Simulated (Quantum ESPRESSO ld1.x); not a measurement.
Species: Ag IX. Configuration: [Kr] 4d3 (the NIST ground configuration). Calculated with ld1.x of Quantum ESPRESSO 7.5: scalar-relativistic Kohn-Sham, LDA (Slater exchange, Perdew-Zunger correlation), spin-unpolarised, spherical densities, point nucleus.

Unscreened Slater integrals over Kohn-Sham orbitals (hartree). Empty in this configuration: 5p, 5s.

| integral | value |
|---|---|
| F0(5p,5p) | 0.46011 |
| F2(5p,5p) | 0.24821 |
| F0(5p,5s) | 0.47783 |
| G1(5p,5s) | 0.32281 |
| F0(5p,4d) | 0.55440 |
| F2(5p,4d) | 0.19683 |
| G1(5p,4d) | 0.064513 |
| G3(5p,4d) | 0.063725 |
| F0(5p,4p) | 0.56717 |
| F2(5p,4p) | 0.17970 |
| G0(5p,4p) | 0.039534 |
| G2(5p,4p) | 0.052743 |
| F0(5p,4s) | 0.57309 |
| G1(5p,4s) | 0.054497 |
| F0(5s,5s) | 0.49888 |
| F0(5s,4d) | 0.59046 |
| G2(5s,4d) | 0.086749 |
| F0(5s,4p) | 0.60497 |
| G1(5s,4p) | 0.057510 |
| F0(5s,4s) | 0.61159 |
| G0(5s,4s) | 0.040318 |
| F0(4d,4d) | 0.85159 |
| F2(4d,4d) | 0.43863 |
| F4(4d,4d) | 0.29395 |
| F0(4d,4p) | 0.90257 |
| F2(4d,4p) | 0.46440 |
| G1(4d,4p) | 0.59001 |
| G3(4d,4p) | 0.36805 |
| F0(4d,4s) | 0.92630 |
| G2(4d,4s) | 0.45032 |
| F0(4p,4p) | 0.96556 |
| F2(4p,4p) | 0.51010 |
| F0(4p,4s) | 0.99529 |
| G1(4p,4s) | 0.67950 |
| F0(4s,4s) | 1.0286 |

Derived for the open shells (J is the average intra-shell exchange parameter used in DFT+U). 4d: Racah B = F2/49 - 5 F4/441 = 0.005619 hartree, C = 35 F4/441 = 0.02333 hartree, C/B = 4.15, F4/F2 = 0.670, J = (F2 + F4)/14 = 0.05233 hartree.

The run behind this took 1.5 s of wall time on one thread (processor not recorded).
